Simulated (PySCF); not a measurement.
Field gradients from PBE0/pcSseg-1 densities (PySCF, non-relativistic) at GFN2-xTB geometries, isolated species, one conformer each; χzz is the principal value of largest magnitude, with Q(14N) = 0.02044 b, Q(17O) = −0.0256 b. GFN2-xTB bond lengths can be off by several hundredths of an ångström, more for odd bonds, and the gradients follow them. These gradients aren't converged with respect to the basis.

Question: These 14N couplings (χzz in MHz, η) are listed in rising order: (-6.321, 0.18); (-6.057, 0.12); (-5.222, 0.54); (-5.001, 0.69); (-4.654, 0.08); (-3.919, 0.31). Assign them to: N6 (silicon-bound nitrogen) in `[CH3:1][N-:2][Si:3]([NH2:4])([NH2:5])[NH:6][CH3:7]`; N7 (pyridine-type nitrogen) in `[CH:1]#[C:2][c:3]1[cH:4][cH:5][n:6][n:7][c:8]1[CH:9]=[CH2:10]`; N3 (pyridine-type nitrogen) in `[SiH3:1][n:2]1[n:3][n:4][cH:5][c:6]1[CH:7]1[CH2:8][CH2:9]1`; N9 (nitrile nitrogen) in `[CH2:1]=[N:2][c:3]1[cH:4][cH:5][cH:6][c:7]([C:8]#[N:9])[cH:10]1`; N6 (pyridine-type nitrogen) in `[CH:1]#[C:2][c:3]1[cH:4][n:5][n:6][cH:7][c:8]1[CH:9]=[CH2:10]`; the nitrogen bridging silicon atoms of `O[SiH2][SiH2]N[SiH2][SiH3]`.

Answer: -6.321 MHz, η 0.18: N6 (pyridine-type nitrogen) in `[CH:1]#[C:2][c:3]1[cH:4][n:5][n:6][cH:7][c:8]1[CH:9]=[CH2:10]`; -6.057 MHz, η 0.12: N7 (pyridine-type nitrogen) in `[CH:1]#[C:2][c:3]1[cH:4][cH:5][n:6][n:7][c:8]1[CH:9]=[CH2:10]`; -5.222 MHz, η 0.54: N6 (silicon-bound nitrogen) in `[CH3:1][N-:2][Si:3]([NH2:4])([NH2:5])[NH:6][CH3:7]`; -5.001 MHz, η 0.69: N3 (pyridine-type nitrogen) in `[SiH3:1][n:2]1[n:3][n:4][cH:5][c:6]1[CH:7]1[CH2:8][CH2:9]1`; -4.654 MHz, η 0.08: N9 (nitrile nitrogen) in `[CH2:1]=[N:2][c:3]1[cH:4][cH:5][cH:6][c:7]([C:8]#[N:9])[cH:10]1`; -3.919 MHz, η 0.31: the nitrogen bridging silicon atoms of `O[SiH2][SiH2]N[SiH2][SiH3]`.

Question: Rank these 17O sites by the size of the quadrupole coupling, smallest first.
A. The silanol oxygen of `N[Si@H](O)[SiH]([SiH3])[SiH3]`
B. The siloxane oxygen of `[SiH3]N[SiH2]O[SiH2][SiH3]`
C. The sulfonyl oxygen of `O=S(=O)(Cl)c1ccc(Cl)s1`
D. O3 (acid hydroxyl oxygen) in `[O:1]=[C:2]([OH:3])[SiH:4]1[NH:5][SiH2:6][NH:7]1`
E. O4 (cyclic ether oxygen) in `[CH3:1][O:2][C@@H:3]1[O:4][CH2:5][C@@H:6]1[C:7]([Cl:8])([Cl:9])[Cl:10]`

Answer: B (6.498 MHz), C (7.775 MHz), A (9.374 MHz), D (9.865 MHz), E (11.54 MHz).

All sites together:

```tsv
nucleus	site	Vzz (au)	η	χzz (MHz)
14N	N6 (silicon-bound nitrogen) in [CH3:1][N-:2][Si:3]([NH2:4])([NH2:5])[NH:6][CH3:7]	-1.087	0.54	-5.222
14N	N7 (pyridine-type nitrogen) in [CH:1]#[C:2][c:3]1[cH:4][cH:5][n:6][n:7][c:8]1[CH:9]=[CH2:10]	-1.261	0.12	-6.057
14N	N3 (pyridine-type nitrogen) in [SiH3:1][n:2]1[n:3][n:4][cH:5][c:6]1[CH:7]1[CH2:8][CH2:9]1	-1.041	0.69	-5.001
14N	N9 (nitrile nitrogen) in [CH2:1]=[N:2][c:3]1[cH:4][cH:5][cH:6][c:7]([C:8]#[N:9])[cH:10]1	-0.969	0.08	-4.654
14N	N6 (pyridine-type nitrogen) in [CH:1]#[C:2][c:3]1[cH:4][n:5][n:6][cH:7][c:8]1[CH:9]=[CH2:10]	-1.316	0.18	-6.321
14N	the nitrogen bridging silicon atoms of O[SiH2][SiH2]N[SiH2][SiH3]	-0.816	0.31	-3.919
17O	the silanol oxygen of N[Si@H](O)[SiH]([SiH3])[SiH3]	1.558	0.48	-9.374
17O	the sulfonyl oxygen of O=S(=O)(Cl)c1ccc(Cl)s1	1.293	0.13	-7.775
17O	O3 (acid hydroxyl oxygen) in [O:1]=[C:2]([OH:3])[SiH:4]1[NH:5][SiH2:6][NH:7]1	1.640	0.36	-9.865
17O	O4 (cyclic ether oxygen) in [CH3:1][O:2][C@@H:3]1[O:4][CH2:5][C@@H:6]1[C:7]([Cl:8])([Cl:9])[Cl:10]	-1.919	0.86	11.54
17O	the siloxane oxygen of [SiH3]N[SiH2]O[SiH2][SiH3]	1.080	0.08	-6.498
```

Time and hardware: 11 timed runs behind this (PBE0/pcSseg-1 NMR shielding; inputs of 12 to 18 atoms) needed 26 s to 2.7 min of wall time each (median 42 s), on one thread of various Arm Neoverse and Intel Xeon processors (where recorded). Some hosts were shared, so the times are rough.
